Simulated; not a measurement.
Two isomers of CH3AlFN: A = `N=[CH][AlH][F]`, B = `N=[C](F)[AlH2]`.

Calculated with an electronic-structure code (gas phase, PBE0-D4/def2-TZVP geometries, no zero-point term in ΔE). CCSD(T)/CBS adds triple-zeta CCSD(T) − MP2 to the extrapolated MP2 energy (def2 sets, frozen cores). Functionals use def2-TZVPP. B3LYP here is the variant with VWN-RPA as its local correlation; programs differ in this. One conformer a species, not always the lowest.

(1) Which isomer does CCSD(T)/CBS put lower? Give the gap. (Estimate.)

(2) Give E(B) − E(A) in kJ/mol with B2PLYP, B3LYP-D4, ωB97M-V, CCSD(T)/def2-SVP, CCSD/def2-TZVPP, r2SCAN-D4, MP2/def2-TZVPP. (An estimate is asked.)

(3) Does the order hold for the free energy at 298.15 K (harmonic terms from PBE0-D4)? (An estimate is asked.)

Largest T1 diagnostic: 0.014.

## Answers

(1) Computed: A, by 215.2 kJ/mol.

(2) The calculation gave: B2PLYP 209.1, B3LYP-D4 203.0, ωB97M-V 201.6, CCSD(T)/def2-SVP 202.7, CCSD/def2-TZVPP 213.0, r2SCAN-D4 199.4, MP2/def2-TZVPP 218.1. None reverses the order clearly.

(3) The program gave: Yes: G(B) − G(A) = +205.1 kJ/mol, for one conformer each.

Leaving LDA and LC-ωPBE aside and taking each functional with its dispersion term where it has one, the values, not all of them listed here, spread over 19.0 kJ/mol, from revPBE-D4 to B2PLYP. LDA lies −9.0 kJ/mol from PBE without D4. At CCSD(T), def2-SVP lies −12.5 kJ/mol from the extrapolated value and def2-TZVPP −4.1 kJ/mol.

Wall-clock times of runs on species here (7 atoms): revPBE-D4/def2-TZVPP single point (2 runs), 1.7 to 2.9 s each; CCSD(T)/def2-SVP single point (2 runs), 1.7 to 6.5 s each; B97M-V/def2-TZVPP single point (2 runs), 6.5 to 9.6 s each; PBE0-D4/def2-TZVP vibrational analysis (2 runs), 73 s to 2.8 min each. They ran on 2 threads of Intel Xeon at 2.5 GHz (where recorded). Some hosts were shared with other jobs. The program was a development build.
